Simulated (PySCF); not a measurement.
The multiplicity was assumed; other spin states weren't computed.

Excitations are Tamm–Dancoff values on a coarser integration grid. The basis has no diffuse functions, so Rydberg states are missing or too high.

Cr2O6 started as a ring (charge 0, multiplicity 1)

The numbers are results of PySCF with TPSSh-D3(BJ)/def2-SVP // r2SCAN-D4/def2-SVP, not measurements.

```json
{
  "HOMO": "-9.24 eV",
  "dipole_moment": "0.00 D",
  "LUMO": "-6.32 eV",
  "HOMO–LUMO gap": "2.92 eV",
  "S1 excitation (TDA)": "2.30 eV",
  "S1 oscillator strength": "0.000",
  "T1 excitation (TDA)": "2.10 eV",
  "S1–T1 gap (TDA)": "0.20 eV",
  "vertical ionisation energy (Delta-SCF)": "11.75 eV",
  "adiabatic ionisation energy (no zero-point term)": "11.73 eV",
  "hole reorganisation energy (four-point)": "0.049 eV",
  "vertical electron affinity (Delta-SCF)": "3.89 eV",
  "adiabatic electron affinity (no zero-point term)": "4.10 eV",
  "electron reorganisation energy (four-point)": "0.405 eV",
  "total_energy": "-2539.8446 Ha",
  "cost": "roughly 13 core-minutes"
}
```

Bond lengths (Å): Cr1–Cr2 2.574, Cr1–O3 1.767, Cr1–O4 1.767, Cr1–O5 1.550, Cr1–O6 1.550, Cr2–O3 1.767, Cr2–O4 1.767, Cr2–O7 1.550, Cr2–O8 1.550. Bond angles (°): Cr2–Cr1–O3 43.2, Cr2–Cr1–O4 43.2, Cr2–Cr1–O5 124.6, Cr2–Cr1–O6 124.6, O3–Cr1–O4 86.5, O3–Cr1–O5 114.5, O3–Cr1–O6 114.5, O4–Cr1–O5 114.5, O4–Cr1–O6 114.5, O5–Cr1–O6 110.7, Cr1–Cr2–O3 43.2, Cr1–Cr2–O4 43.2, Cr1–Cr2–O7 124.6, Cr1–Cr2–O8 124.6, O3–Cr2–O4 86.5, O3–Cr2–O7 114.5, O3–Cr2–O8 114.5, O4–Cr2–O7 114.5, O4–Cr2–O8 114.5, O7–Cr2–O8 110.7, Cr1–O3–Cr2 93.5, Cr1–O4–Cr2 93.5.
